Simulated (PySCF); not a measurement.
Species: C5H9O2S (doublet state).
Structure used (GFN2-xTB), in Å, numbered top down from 1:
```xyz
17
C5H9O2S angstrom
O      0.0811   -0.9536    2.0426
S     -0.2419   -1.3387    0.6959
O     -0.6415   -2.7018    0.4705
C     -1.5345   -0.2271    0.0613
C     -0.9891    1.2011    0.1590
C      0.2576    1.3517   -0.6231
C      1.4413    0.5545   -0.2333
C      1.1707   -0.9461   -0.3806
H     -1.7347   -0.5354   -0.9606
H     -2.4180   -0.3735    0.6767
H     -1.7488    1.9117   -0.1720
H     -0.7841    1.3747    1.2222
H      0.2623    1.9221   -1.5338
H      1.6656    0.7174    0.8276
H      2.3151    0.8340   -0.8246
H      2.0103   -1.5508   -0.0491
H      0.8814   -1.2280   -1.3887
```

The hyperfine couplings belong to this conformer and change with its torsions.

The species is `O=S1(=O)CC[CH]CC1` [radical].

Method used: UKS B3LYP, pcH-1 on C H O S, non-relativistic, mean-field spin-orbit, GIAO in PySCF. One conformer (not necessarily the lowest) at the GFN2-xTB geometry, without solvent, vibrations or thermal averaging. A GFN2-xTB geometry isn't a minimum of the functional, and hyperfine couplings can be far from their values at a DFT geometry. The SCF solution wasn't tested for stability.

Question: Give the principal g shifts and their parts.

Answer: 
```csv
Δg (ppm),1,2,3
relativistic mass correction,-145,-145,-145
gauge correction,-3,30,34
orbital Zeeman/spin–orbit,-41,411,602
total,-189,295,491
```

So g = 2.00213, 2.00261, 2.00281 and g_iso = 2.00252; the tensor is rhombic: the two nearest values differ by 29 % of g3 − g1. Axes: g3 points within 10° of the C6–H13 bond.

Question: What are the electron Larmor frequencies g μB B/h along the three axes at 1200 mT?

Answer: 33.6268, 33.6349, 33.6382 GHz for g1, g2 and g3, a range of 11.4 MHz.

Question: At 33.906 GHz, how far is the centre of the isotropic spectrum from where a free electron (g = 2.002319) resonates?

Answer: B = hν/(g μB) with μB/h = 13.99624 MHz/mT gives 1209.85 mT for the free electron and 1209.73 mT at g_iso, 0.12 mT lower.

Question: What effective moment and Curie constant follow for a powder?

Answer: With the mean of g² = 4.0101 and S(S+1) = 0.75: μ_eff = √(⟨g²⟩S(S+1)) = 1.734 μB and χT = 0.12505·⟨g²⟩·S(S+1) = 0.376 cm³ K/mol (cgs; spin-Hamiltonian part alone).

Question: In a frozen sample, at which fields do the three g values resonate at 9.5, 34, 94 and 263 GHz (hyperfine left aside), and which band first spreads them over more than twice a line width of 0.3 mT?

Answer: 
```json
{"band": "X", "GHz": "9.5", "B(g3) mT": "338.90", "B(g2) mT": "338.93", "B(g1) mT": "339.02", "spread mT": "0.12"}
{"band": "Q", "GHz": "34.0", "B(g3) mT": "1212.91", "B(g2) mT": "1213.03", "B(g1) mT": "1213.32", "spread mT": "0.41"}
{"band": "W", "GHz": "94.0", "B(g3) mT": "3353.33", "B(g2) mT": "3353.66", "B(g1) mT": "3354.47", "spread mT": "1.14"}
{"band": "J", "GHz": "263.0", "B(g3) mT": "9382.19", "B(g2) mT": "9383.11", "B(g1) mT": "9385.38", "spread mT": "3.19"}
```

The spread grows in proportion to the frequency. W band is the first where it exceeds 0.6 mT.

The largest Mulliken spin populations are on C6 (+1.03), C7 (-0.08) and C5 (-0.08). C6 is the only atom above +0.15. The positive populations add up to 1.21 and the negative ones to -0.21, together 2S = 1. The angles at C6 add up to 359.5°, so it is planar; its axial dipolar tensor and the negative coupling of its proton fit spin in a p orbital normal to that plane.

The HOMO–LUMO gaps are 6.63 eV among the α and 5.60 eV among the β orbitals.

Time and hardware: the PySCF run behind this (17 atoms in its input) took 2.1 min of wall time on one thread of Arm Neoverse V2, with a peak memory of 1.1 GiB. The host was shared with other jobs, which can slow a run.
